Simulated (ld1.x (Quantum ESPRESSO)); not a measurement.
**Before and after: TM potential for astatine (At)**

* Element: At (Z = 85)
* Generator: ld1.x (Quantum ESPRESSO) 7.5
* Type: norm-conserving Troullier–Martins (Kleinman–Bylander form)
* Functional: LDA (PZ)
* Relativity: scalar-relativistic
* Frozen core: [Xe] 4f14
* Valence charge: 17
* Reference configuration: 5d10 6s1.5 6p5.5
* Partial waves: 6p (bound): rc 1.90 bohr; 5d (bound): rc 1.80 bohr; 6s (bound): rc 1.50 bohr
* Local potential: the s channel
* Core correction: a·sin(br)/r model core, default radius (core density twice the valence density)

Change: wave 6p (bound): rc 1.90 bohr becomes 6p (bound): rc 1.50 bohr.

Cutoffs: the cutoffs (Ry, on a coarse ladder) from which the occupation-weighted sum of valence levels, in a spherical-Bessel basis at the reference potential, stays within 10 and 1 mRy of its value at 400 Ry; they do not see the model core or the augmentation charge, which bear on the density cutoff. Errors are all-electron minus pseudo energies relative to the spin-unpolarised reference configuration.

Task: Predict the effect on cutoff, ghosts and configuration errors.

Result: The potential gets harder (70 Ry and 120 Ry → 140 Ry and 200 Ry); a bound ghost appears in p, which as a rule spoils a file; of the 9 tests that both files solve, the error grows in 5 and shrinks in 4 by more than 15 % and 0.3 meV (median size 2.2 → 2.1 meV). A smaller radius makes the pseudo-wave follow the all-electron one further in, where it bends more sharply, so more plane waves are needed.

| quantity | base | changed |
| --- | --- | --- |
| cutoff, loose | 70 Ry | 140 Ry |
| cutoff, tight | 120 Ry | 200 Ry |
| loose cutoff by channel (10 mRy a level) | p 12 Ry, d 50 Ry, s 35 Ry | p 110 Ry, d 50 Ry, s 35 Ry |
| bound ghosts | none | p |
| error for 5d10 6s2 6p5, meV [ΔE -6.45 eV] | +0.3 | -0.8 |
| error for 5d10 6s2 6p4, meV [ΔE 4.24 eV] | -6.1 | -8.7 |
| error for 5d10 6s2 6p3, meV [ΔE 23.21 eV] | -11 | -20 |
| error for 5d10 6s2 6p1, meV [ΔE 88.68 eV] | -17 | -86 |
| error for 5d10 6s1 6p5, meV [ΔE 17.89 eV] | -0.9 | -2.1 |
| error for 5d9 6s2 6p5, meV [ΔE 40.06 eV] | -137 | -84 |
| error for 5d10 6s2 6p5.3, meV [ΔE -8.18 eV] | +2.2 | +1.0 |
| error for 5d10 6s1.5 6p5.5 (spin-polarised), meV [ΔE -0.12 eV] | +1.3 | 0.0 |
| error for 5d10 6s2 6p5 (spin-polarised), meV [ΔE -6.56 eV] | +1.3 | -0.3 |

 A true bound ghost makes a file unfit for plane-wave use even where its test errors are small: the radial tests pick states by their node count and pass the ghost by.

Run times: of two timed runs behind this, the shorter took 1.8 s of wall time and the longer 2.7 s, on one thread (processor not recorded).
